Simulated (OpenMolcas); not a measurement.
# Ti3+: moving the ligands

Ti3+ with 4 ligands (hydrogen cyanide (N-bound)) in tetrahedral coordination (Td) at 1.92 Å. Ligand basis ANO-RCC-VDZP.
```
Ti    0.0000    0.0000    0.0000
N     1.1085    1.1085    1.1085
C     1.7725    1.7725    1.7725
H     2.3902    2.3902    2.3902
N     1.1085   -1.1085   -1.1085
C     1.7725   -1.7725   -1.7725
H     2.3902   -2.3902   -2.3902
N    -1.1085    1.1085   -1.1085
C    -1.7725    1.7725   -1.7725
H    -2.3902    2.3902   -2.3902
N    -1.1085   -1.1085    1.1085
C    -1.7725   -1.7725    1.7725
H    -2.3902   -2.3902    2.3902
```

| Property | Result |
| --- | --- |
| Program | OpenMolcas |
| Method | SS-CASPT2, IPEA 0.25 Eh, imaginary shift 0.1 Eh (closed shells correlated: 3s 3p and the ligand valence shells) |
| Basis | ANO-RCC-VDZP [5s4p2d1f] |
| Scalar Hamiltonian | DKH2, point nucleus |
| Active space | 1 electron in 5 orbitals (3d) |
| State averaging | 2S+1 = 2 even, 5 roots |
| Spin-orbit coupling | state interaction with AMFI integrals over the reference wave functions |

Runs around this geometry, states (labels of Td). Energies in cm-1 above the lowest state or level, χT in cm3 K/mol; 10Dq is the gap between the two states; 10Dq is negative for this site.

```
R (Å)  Ground state  First state of that spin    10Dq  First gap with spin-orbit (degeneracies)  χT at 300 K
 1.84            2E                 2T2 11680  -11676                              11650 (4, 4)        0.381
 1.92            2E                  2T2 9990   -9992                               9960 (4, 4)        0.382
 2.02            2E                  2T2 8100   -8104                               8060 (4, 4)        0.384
```

Taking |10Dq| as R^-n, n = -ln(8104 / 11676) / ln(2.02 / 1.84) = 3.9 between the shortest and longest distance. The point-charge formula for a cubic d site gives n = 5.

Roots that are degenerate in the reference are averaged as groups; the widest CASPT2 spread within a group is 67 cm-1 (the 3-fold group of multiplicity 2 near 11700 cm-1 above the lowest state of its run, R = 1.84). Shifts and gaps below about the spread of the groups concerned are not significant. Over all roots computed the reference weight is 0.67 in R = 1.84, 0.67 in R = 1.92, 0.67 in R = 2.02; a low but even weight reflects the number of correlated electrons. An orbital doublet at a regular site is open to a Jahn-Teller distortion, which this geometry leaves out. Ligand-to-metal charge-transfer states are missing. With one d shell and no ligand orbital active, 10Dq can be off by a tenth or more. No π* orbital is active, which lowers the field, and the bond length is a model value, so 10Dq can be off either way by tens of per cent, and charge-transfer states below the high d-d states are missing. The least metal-like active orbital is 78 % on the metal (Löwdin) and no ligand orbital is active, so the numbers are rough (holds for R = 1.84). The least metal-like active orbital is 83 % on the metal (Löwdin) and no ligand orbital is active, so the numbers are rough (holds for R = 1.92). No measured value stands beside these numbers; the geometry is a model, was not optimised and need not be the one that this ion takes.

Cost: 3 timed runs behind this (inputs of 13 atoms) needed 54 s to 2 min of wall time each, on one thread of various Arm Neoverse processors. Launch command: `OMP_NUM_THREADS=1 MOLCAS_MEM=2457 MOLCAS_PROJECT=a pymolcas a.inp > a.log`. The hosts were shared with other jobs, which can slow a run.
